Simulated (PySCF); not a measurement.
Molecule: SMILES C[C](=S)[GeH2][NH][GeH3], C₂H₉Ge₂NS.

Geometry:
```tsv
atom	x (Å)	y (Å)	z (Å)
C1	2.055	1.246	0.330
C2	1.932	-0.033	-0.430
S3	2.982	-0.506	-1.577
Ge4	0.335	-1.148	-0.073
N5	-1.143	-0.352	-0.809
Ge6	-2.239	0.879	-0.003
H7	1.164	1.874	0.144
H8	2.063	1.046	1.416
H9	2.957	1.806	0.049
H10	0.064	-1.209	1.446
H11	0.560	-2.528	-0.707
H12	-1.170	-0.359	-1.825
H13	-3.641	0.786	-0.635
H14	-1.723	2.331	-0.159
H15	-2.277	0.521	1.492
```

Geometry PBE0-D3(BJ)/def2-SVP throughout; GIAO in PySCF 2.14.0 with density-fitted response routines, gas phase, one conformer, non-relativistic; equivalent atoms averaged; functional PBE0.

**Question.** How do the absolute shieldings σ depend on the basis set? (a selection of nuclei; ppm; last column core-seconds on shared hosts with different chips, so compare them loosely)

**Answer.** 
```csv
basis set,functions,C2,C1,S3,Ge4,N5,H7/H8/H9,H10/H11,H13/H14/H15,H12,core-s
STO-3G,69,7.6,196.3,-967.4,2042.6,384.5,29.60,29.98,30.35,36.34,7.3
pcSseg-0,108,-145.8,140.2,-958.7,1605.1,280.2,29.16,26.97,27.40,34.51,14
6-31G,112,-115.7,151.3,-709.1,1725.2,268.0,28.89,27.18,27.38,34.11,14
6-31G*,142,-112.0,148.2,-685.5,1580.9,260.7,28.52,26.67,26.76,33.04,19
cc-pVDZ,159,-116.3,150.1,-672.2,1618.5,264.0,27.81,26.25,26.32,32.17,23
def2-SVP,169,-117.9,148.7,-721.7,1549.6,263.7,27.94,26.31,26.34,32.05,22
pcSseg-1,202,-142.8,134.7,-849.6,1412.8,260.8,27.72,26.25,26.31,31.95,36
aug-cc-pVDZ,249,-118.2,148.7,-631.6,1594.3,261.8,27.72,26.07,26.22,32.11,56
def2-TZVP,280,-139.9,137.4,-865.3,1446.0,259.8,27.88,26.19,26.34,32.37,50
```

**Question.** Which nucleus among those listed moves most, in ppm?

**Answer.** Ge4 (germanium bonded to C, N, 2 H): from 1412.8 ppm with pcSseg-1 to 2042.6 ppm with STO-3G. The smallest spread is 1.88 ppm, at H7/H8/H9. Proton shifts span only some 12 ppm, so a few tenths of a ppm matter as much there as several ppm in carbon.

**Question.** Taking the largest basis, def2-TZVP (280 functions), as the yardstick, rank the others by their worst heavy-atom deviation.

**Answer.** pcSseg-1 33.2 ppm (202 functions), def2-SVP 143.7 ppm (169 functions), pcSseg-0 159.1 ppm (108 functions), 6-31G* 179.9 ppm (142 functions), cc-pVDZ 193.1 ppm (159 functions), aug-cc-pVDZ 233.8 ppm (249 functions), 6-31G 279.2 ppm (112 functions), STO-3G 596.6 ppm (69 functions).

Relativistic effects, spin–orbit coupling among them, are left out; they matter for Ge and for the light atoms bonded to it.

A small basis that lands close on one nucleus may do so by chance; judge by the trend and by all nuclei.
